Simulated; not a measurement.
Reactions of CH7BClNSi (`BN(C)[SiH2]Cl`).

Isolated molecules relaxed with PBE0-D4/def2-TZVP; ΔE leaves out vibrations. CBS: MP2 limit from def2 TZ/QZ plus the TZ coupled-cluster correction, frozen cores. This one scheme is used for every species. DFT in def2-TZVPP. Triplets are unrestricted, without spin–orbit coupling. Each species was taken in one conformer, which may not be the lowest.

```tsv
reaction	CCSD(T)/CBS(def2) (eV)
`BN(C)[SiH2]Cl` + CH₃NH₂ → `CN[SiH2]Cl` + `BNC`	?
`BN(C)[SiH2]Cl` + CH₄ → `BN(C)[SiH2]C` + HCl	1.14
`BN(C)[SiH2]Cl` → `BN[SiH2]Cl` + `[CH2]` (triplet)	4.18
`BN(C)[SiH2]Cl` + NH₃ → `BN(C)[SiH2]N` + HCl	0.53
`BN(C)[SiH2]Cl` + `C[SiH](N)O` → `B[Si](C)(N)O` + `CN[SiH2]Cl`	1.76
`BN(C)[SiH2]Cl` + `[SiH3]S` → `[SiH3]S[SiH2]Cl` + `BNC`	-0.20
`BN(C)[SiH2]Cl` + SiH₄ → `BN(C)[SiH2][SiH3]` + HCl	1.12
`BN(C)[SiH2]Cl` → `N[SiH2]CBCl`	?
`BN(C)[SiH2]Cl` + `OCS` → `BSCO` + `CN[SiH2]Cl`	0.27
`BN(C)[SiH2]Cl` → `NBC[SiH2]Cl`	?
```

**Question.** Fill in the missing values. (Best estimate.)

**Answer.** The program gave: `BN(C)[SiH2]Cl` + CH₃NH₂ → `CN[SiH2]Cl` + `BNC`: -0.18 eV; `BN(C)[SiH2]Cl` → `N[SiH2]CBCl`: +0.48 eV; `BN(C)[SiH2]Cl` → `NBC[SiH2]Cl`: -0.43 eV.

Largest T1 diagnostic: 0.014, for `BSCO`.

Wall-clock times of runs on species here (2 to 15 atoms): PBE0-D4/def2-TZVPP single point (21 runs), 0.2 to 4.8 s each; CCSD(T)/def2-TZVPP single point (21 runs), 0.25 s to 18 min each. They ran on 2 to 4 threads of various AMD EPYC, Arm Neoverse and Intel Xeon processors (where recorded). Some hosts were shared, so the times are rough. The program was a development build.
